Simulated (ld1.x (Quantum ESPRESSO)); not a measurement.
# Building the TM potential for erbium (Er) (Wu–Cohen, fully relativistic).

```json
{"Element": "erbium (Er)", "Generator": "ld1.x (Quantum ESPRESSO) 7.5", "Type": "norm-conserving Troullier–Martins (Kleinman–Bylander form)", "Functional": "Wu–Cohen", "Relativity": "fully relativistic", "Frozen core": "[Kr] 4d10", "Valence charge": "22", "Reference configuration": "4f12 5s2 5p6 5d0 6s0.5 6p0 (charge +1.5)", "Partial waves": "5s (bound): rc 1.50 bohr; 5p (bound): rc 1.45 bohr; 5d (bound, empty): rc 3.05 bohr; 4f (bound): rc 1.25 bohr", "Local potential": "all-electron potential smoothed inside 1.50 bohr (lloc = -2)", "Core correction": "none"}
```

Open shells are filled in proportion to 2j + 1 (rel_dist='average').

Occupied shells without a wave of their own: 6s. They enter only through the test configuration that unscreens the potential.

All-electron outer shells of the reference configuration (Wu–Cohen, scalar-relativistic, ld1.x):

```tsv
shell	level (eV)	outermost node (bohr)	outermost maximum (bohr)
4p	-324.69	0.27	0.49
4d	-175.58	0.25	0.51
5s	-62.34	0.60	1.11
5p	-36.82	0.65	1.28
4f	-13.48	–	0.51
6s	-11.72	1.50	3.02
5d	-9.90	0.73	1.93
6p	-7.71	1.82	3.93
```

Calculated quality:

- Configuration tests: 1 of 7 tests not solved or not reliable; not counted: 4f12 5s2 5p6 5d0 6s1 6p1 (solver errors, printed error -5048 eV)

A Bessel basis up to 400 Ry misses an occupied level by 0.09 Ry, so cutoffs and ghosts were not judged.

Generation and tests took about 4.4 s on one core of a shared server CPU.
